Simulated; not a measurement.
Results of a calculation; reference values are marked as such.
Species: U3+. Configuration: [Rn] 5f3. Code: a radial shooting solver on a logarithmic mesh with Libxc functionals. Model: scalar-relativistic Kohn-Sham, PBE, spin-polarised, spherical densities, finite nucleus; open shells are filled with parallel spins first (spin-orbit coupling, left out, can overturn this in heavy ions); Fermi nuclear charge, rms radius 5.8571 fm.

Radial electron density D(r) = 4 pi r^2 rho(r):

r (bohr)  D(r) (e/bohr)   spin D(r)
0.001141          26.13  -0.0000357
0.001522          37.34  -0.0000502
0.002047          52.52  -0.0000692
0.002752          71.39  -0.0000914
0.0037            92.70   -0.000115
0.004934          112.9   -0.000134
0.006634          128.1   -0.000149
0.00892           132.8   -0.000169
0.0119            126.4   -0.000229
0.01599           117.3   -0.000414
0.0215            123.0   -0.000834
0.02868           150.5    -0.00154
0.03856           178.6    -0.00249
0.05184           170.8    -0.00289
0.0697            144.4     0.00343
0.09297           156.2      0.0408
0.125             172.6       0.165
0.168             127.7       0.392
0.2241            108.0       0.556
0.3013            124.7       0.388
0.4051            82.08      0.0199
0.5404            44.19       0.235
0.7265            36.71        1.40
0.9768            22.46        2.40
1.313             12.59        2.19
1.752             7.691        1.25
2.355             2.797       0.426
3.166            0.4634      0.0865
4.223           0.03345      0.0107
5.677         0.0008058    0.000492

D(r) has 4 maxima, at r = 0.00857, 0.0424, 0.118, 0.292 bohr, and minima at 0.0173, 0.0749, 0.209 bohr, inside which lie 1.85, 10.86, 30.08 electrons.

Time and hardware: the run behind this needed 0.36 s of wall time on one thread (processor not recorded).
